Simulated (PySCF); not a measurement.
Planning a shielding job on `CCC[SiH2]O[SiH3]`.

Method: GIAO PBE0/pcSseg-1 NMR shielding, non-relativistic, gas phase (PySCF 2.14.0, density-fitted response routines). Geometry: GFN2-xTB, MD frame at 425 fs, 200 K. Work: shieldings, density fitting. The command runs a driver script over a list of jobs; the input below is this job's line of settings and its coordinates in Å.

Command:
```bash
OMP_NUM_THREADS=1 python probes_run.py task.json out
```

Input:
```
{"job": {"kind": "nmr", "xc": "PBE0", "basis": "pcSseg-1", "pop": false}, "charge": 0, "multiplicity": 1}
C     -2.158000    -0.047400     0.743600
C     -1.378000    -1.049600    -0.083400
C      0.079900    -0.951100     0.266700
Si     0.957500     0.179900    -0.960100
O      2.482400    -0.090900    -0.601300
Si     4.047000    -0.058100    -0.875500
H     -3.223900    -0.293800     0.716500
H     -1.817900    -0.018600     1.805400
H     -2.040800     0.958800     0.299900
H     -1.559100    -0.853800    -1.117700
H     -1.744500    -2.088500     0.153800
H      0.228900    -0.662600     1.291700
H      0.659100    -1.878100     0.230700
H      0.777800    -0.273600    -2.365800
H      0.817600     1.607500    -0.960800
H      4.465900    -1.462200    -1.018400
H      4.137700     0.714200    -2.141000
H      4.659200     0.838400     0.207100
```

Hardware: an Arm Neoverse V1 with one thread, on a shared host. PySCF's memory limit was set to 1200 MB.

How large is the basis?

176 functions for 66 electrons, with 960 fitting functions; the fitted three-index integrals, 960 × 176 × 177/2 numbers of 8 bytes, come to 110 MiB.

What wall time should be expected on this hardware?

About 20 s. The SCF took 13 cycles.

Estimate the peak memory.

About 0.83 GiB. Peak memory is the resident size of the whole Python process, interpreter and libraries included.

At this speed, how long would 100 such jobs take on 32 cores, one job a core?

100/32 gives 4 rounds of 20 s, about 80 s of wall time and 0.56 core-hours, if the jobs don't slow each other.

The SCF part of the output:
```
coarse grid: 15032 points
cycle   1  E = -775.0960783109  dE =  4.757e-01  |g| = 8.416e-01  |ddm| = 3.640e+00
cycle   2  E = -774.9056601819  dE =  1.904e-01  |g| = 1.301e+00  |ddm| = 1.772e+00
cycle   3  E = -775.2269000660  dE = -3.212e-01  |g| = 1.090e-01  |ddm| = 1.261e+00
cycle   4  E = -775.2288321673  dE = -1.932e-03  |g| = 5.071e-02  |ddm| = 1.241e-01
cycle   5  E = -775.2294629738  dE = -6.308e-04  |g| = 7.233e-03  |ddm| = 4.691e-02
cycle   6  E = -775.2294750511  dE = -1.208e-05  |g| = 1.509e-03  |ddm| = 9.312e-03
cycle   7  E = -775.2294755370  dE = -4.859e-07  |g| = 5.444e-04  |ddm| = 1.562e-03
final grid: 133152 points
cycle   8  E = -775.2749588299  dE = -2.026e-05  |g| = 9.858e-03  |ddm| = 2.054e-02
cycle   9  E = -775.2749392655  dE =  1.956e-05  |g| = 1.405e-02  |ddm| = 1.738e-02
cycle  10  E = -775.2749788813  dE = -3.962e-05  |g| = 1.042e-03  |ddm| = 1.055e-02
cycle  11  E = -775.2749790995  dE = -2.181e-07  |g| = 1.738e-04  |ddm| = 9.020e-04
cycle  12  E = -775.2749791058  dE = -6.391e-09  |g| = 3.712e-05  |ddm| = 1.720e-04
cycle  13  E = -775.2749791061  dE = -2.565e-10  |g| = 1.450e-05  |ddm| = 4.092e-05
converged SCF energy = -775.2749791061
```

On the final grid dE counts from the start density on that grid.

Times come from a shared host and carry two figures at best.
